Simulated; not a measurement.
Isomers of C4H20N4NiO2²⁺ (triplet), relaxed with r2SCAN-D4/def2-SVP; total energies from the program at ωB97M-V/def2-TZVP.

| isomer | description | energy (Eh) |
| --- | --- | --- |
| A | cis-[Ni(H2O)2(en)2]2+ (C4H20N4NiO2²⁺) | -2041.75351 |
| B | trans-[Ni(H2O)2(en)2]2+ (C₄H₂₀N₄NiO₂²⁺) | -2041.75458 |

Single mean-field runs in def2-TZVP are fitted with def2-universal-jkfit.

Work out the relative energies (1 Eh = 2625.5 kJ/mol) and the Boltzmann populations at 800 K from electronic energies alone (R = 8.314 J/mol/K).

ΔE: A 2.8, B 0.0 kJ/mol. RT = 6.65 kJ/mol. Factors exp(−ΔE/RT): A 0.656, B 1; sum 1.656. Populations: A 39.6 %, B 60.4 %. Zero-point energy, vibrational entropy and symmetry numbers are left out and can shift these; an error of 4 kJ/mol changes a ratio by a factor of 1.8. Over the other density-functional and correlated levels in def2 sets, the gap between B and A ranges from 0 to 4 kJ/mol.

Of two timed runs behind this (wB97M-V/def2-TZVP single point; inputs of 31 atoms), the shorter took 6.5 s of wall time and the longer 7.5 s, on one NVIDIA H100 GPU, with 2 threads of AMD EPYC 7R13. The hosts and some GPUs were shared with other jobs. The program was a development build.
